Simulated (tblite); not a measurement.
C3H7Al2Cl3Si.
SMILES with atom numbers: `[CH:1]#[C:2][C@H:3]([SiH3:4])[Al-:5]1([Cl:6])[Cl+:7][AlH2-:8][Cl+:9]1` (hydrogens: H10 on C1; H11 on C3; H12, H13, H14 on Si4; H15, H16 on Al8)
Bond orders are those of one Lewis drawing.

Computed with GFN2-xTB (tblite), gas phase: L-BFGS steps from a force-field or distance-geometry start until the largest atomic force falls under 0.01 eV/Å.

Step 23: E = -753.5050 eV
```
atom  x, y, z in Å  |  force x, y, z in eV/Å
C1     -2.7172    1.8567    0.3286    0.016  -0.041  -0.032
C2     -1.9876    0.9648   -0.0118   -0.044   0.016   0.010
C3     -1.0899   -0.1216   -0.3625   -0.004   0.129   0.038
Si4    -1.6634   -1.7557    0.4836   -0.050   0.061  -0.039
Al5     0.6030    0.8622    0.0283   -0.017  -0.070  -0.036
Cl6     0.9660    2.8540    0.1955   -0.129   0.014  -0.013
Cl7     1.8226   -0.0729    1.7076    0.008  -0.005  -0.029
Al8     3.5032   -0.1557    0.3296   -0.079   0.001  -0.056
Cl9     2.2056    0.0817   -1.3942   -0.012   0.036   0.048
H10    -3.3694    2.6353    0.5980    0.043  -0.064  -0.024
H11    -1.1564   -0.2575   -1.4554   -0.001  -0.038   0.105
H12    -0.5001   -2.6001    0.8079   -0.090   0.092  -0.022
H13    -2.5588   -2.4738   -0.4367    0.089   0.027  -0.015
H14    -2.4596   -1.3954    1.6644    0.164  -0.040  -0.001
H15     4.3051    1.1522    0.5196    0.077  -0.017   0.012
H16     4.0893   -1.5654    0.2537    0.029  -0.101   0.055
```

Step 24: E = -753.5090 eV
```
atom  x, y, z in Å  |  force x, y, z in eV/Å
C1     -2.7156    1.8562    0.3267   -0.016   0.003  -0.017
C2     -1.9862    0.9647   -0.0132   -0.012  -0.022  -0.006
C3     -1.0841   -0.1188   -0.3598   -0.102   0.001   0.075
Si4    -1.6624   -1.7588    0.4820   -0.018   0.069  -0.028
Al5     0.5974    0.8693    0.0285    0.080  -0.024  -0.007
Cl6     0.9541    2.8635    0.1926   -0.126  -0.012  -0.010
Cl7     1.8238   -0.0659    1.7116   -0.009   0.019  -0.050
Al8     3.4984   -0.1543    0.3297   -0.041  -0.018  -0.055
Cl9     2.1994    0.0889   -1.3935   -0.002   0.044   0.063
H10    -3.3664    2.6361    0.5952    0.032  -0.060  -0.023
H11    -1.1492   -0.2632   -1.4503   -0.005  -0.019   0.057
H12    -0.4974   -2.6059    0.8061   -0.129   0.119  -0.043
H13    -2.5608   -2.4735   -0.4424    0.118   0.056   0.021
H14    -2.4514   -1.4002    1.6701    0.167  -0.047  -0.034
H15     4.3214    1.1433    0.5194    0.047  -0.035   0.004
H16     4.0714   -1.5725    0.2535    0.017  -0.074   0.051
```

Problem. Estimate the geometry and energy of step 25. (The exact step hangs on the optimiser's Hessian estimate; all steps are aligned on step 24, rigid shifts and turns removed.)

Solution. E = -753.5136 eV, largest force 0.220 eV/Å
```
atom  x, y, z in Å  |  force x, y, z in eV/Å
C1     -2.7144    1.8557    0.3242   -0.050   0.049   0.002
C2     -1.9853    0.9647   -0.0149    0.017  -0.058  -0.023
C3     -1.0798   -0.1156   -0.3557   -0.153  -0.128   0.092
Si4    -1.6618   -1.7603    0.4796    0.021   0.073  -0.015
Al5     0.5930    0.8756    0.0284    0.153   0.027   0.028
Cl6     0.9384    2.8732    0.1892   -0.120  -0.040  -0.006
Cl7     1.8248   -0.0591    1.7147   -0.026   0.042  -0.062
Al8     3.4928   -0.1533    0.3288    0.028  -0.046  -0.040
Cl9     2.1926    0.0971   -1.3917    0.007   0.048   0.058
H10    -3.3631    2.6359    0.5921    0.000  -0.030  -0.014
H11    -1.1419   -0.2696   -1.4435   -0.009   0.004   0.000
H12    -0.4970   -2.6092    0.8035   -0.136   0.124  -0.059
H13    -2.5603   -2.4721   -0.4484    0.124   0.072   0.039
H14    -2.4390   -1.4061    1.6759    0.142  -0.043  -0.038
H15     4.3398    1.1330    0.5193    0.005  -0.062  -0.008
H16     4.0536   -1.5811    0.2548   -0.004  -0.032   0.045
```

The energy changes by -0.0046 eV. The first-order estimate −F·Δx gives -0.0061 eV and the mean of the old and new forces, exact on a quadratic surface, -0.0046 eV. The step makes an angle of 70° with the force vector and moves no atom by more than 0.021 Å.

The cost below is that of the whole relaxation. Hardware: one thread, Arm Neoverse N1 (aarch64), no GPU, shared host with 64 logical CPUs at a one-minute load of 59. Cost: 4.5 s of wall time.
